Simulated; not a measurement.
`N#COC(O)O` + `C[SiH3]` → `N#CC[SiH3]` + `OC(O)O`  (formal exchange of groups at a C–O bond)

Calculated with an electronic-structure code (gas phase, PBE0-D4/def2-TZVP geometries, no zero-point term in ΔE). CCSD(T)/CBS is the MP2 limit (def2-TZVPP, def2-QZVPP) plus CCSD(T) − MP2 in def2-TZVPP, frozen cores. This one scheme is used for every species. DFT in def2-TZVPP. B3LYP here is the variant with VWN-RPA as its local correlation; programs differ in this. HSE06 is defined as in plane-wave codes. One conformer a species, not always the lowest.

`N#COC(O)O`:

Cartesian coordinates in Å:
```
N 0.909 2.122 1.409
C 0.090 1.408 1.012
O -0.780 0.596 0.549
C -0.157 -0.635 -0.066
O -1.157 -1.342 -0.601
O 0.738 -0.253 -1.015
H 0.274 -1.177 0.780
H -1.388 -0.952 -1.454
H 1.471 0.232 -0.614
```

`C[SiH3]`:

Cartesian coordinates in Å:
```
C 0.670 -0.146 0.710
Si -0.600 0.131 -0.635
H 0.712 -1.201 0.992
H 0.423 0.434 1.602
H 1.664 0.155 0.373
H -0.263 -0.663 -1.848
H -0.654 1.567 -1.020
H -1.954 -0.278 -0.173
```

`N#CC[SiH3]`:

Cartesian coordinates in Å:
```
N 1.434 -0.820 2.154
C 0.588 -0.723 1.381
C -0.446 -0.565 0.386
Si 0.027 0.731 -0.921
H -1.379 -0.262 0.871
H -0.629 -1.523 -0.109
H -1.093 0.820 -1.892
H 0.232 2.041 -0.259
H 1.266 0.301 -1.610
```

`OC(O)O`:

Cartesian coordinates in Å:
```
O 0.747 1.091 -0.445
C 0.181 0.053 0.258
O 0.715 -1.145 -0.182
O -1.204 -0.044 0.073
H 0.694 0.858 -1.380
H 0.418 0.247 1.313
H 0.055 -1.829 -0.031
H -1.606 0.769 0.393
```

```
           level  ΔE (kJ/mol)
        B3LYP-D4        -63.4
      r2SCAN0-D4        -64.3
        HSE06-D4        -64.2
        PBE-QIDH        -71.5
    MP2/def2-SVP        -67.1
CCSD(T)/def2-SVP        -65.6
 CCSD/def2-TZVPP        -77.6
   HF/def2-QZVPP        -77.0
```

Q: What does CCSD(T)/CBS give? (Estimate.)

A: Computed: -78.0 kJ/mol. The listed levels differ from it by 14.6, 13.7, 13.8, 6.5, 10.9, 12.4, 0.4, 1.0 kJ/mol.

Largest T1 diagnostic among the species: 0.014.

From PBE to PBE0 (25 % exact exchange), in def2-TZVPP and without D4, ΔE moves by −8.5 kJ/mol. At CCSD(T), def2-SVP lies +12.4 kJ/mol from the extrapolated value and def2-TZVPP +4.5 kJ/mol. Leaving LDA and LC-ωPBE aside and taking each functional with its dispersion term where it has one, the values, not all of them listed here, spread over 17.5 kJ/mol, from BHLYP-D4 to revPBE-D4.

CCSD(T)/CBS has its own doubt, a few kJ/mol and more with outer-core shells, so smaller differences from it don't rank the levels.

Wall times of runs on species here (8 to 9 atoms): revPBE-D4/def2-TZVPP single point (4 runs), 0.65 to 1.8 s each; LC-wPBE/def2-TZVPP single point (4 runs), 0.75 to 2.2 s each; BHLYP-D4/def2-TZVPP single point (4 runs), 0.7 to 2.4 s each; r2SCAN0-D4/def2-TZVPP single point (4 runs), 1.2 to 3.6 s each; PBE0-D4/def2-TZVP relaxation (4 runs), 2.9 to 23 s each; PBE0-D4/def2-TZVP vibrational analysis (4 runs), 18 to 93 s each. They ran on 2 to 4 threads of AMD EPYC 7B13 or Arm Neoverse V2 (where recorded). Some hosts were shared, so the times are rough. The program was a development build.
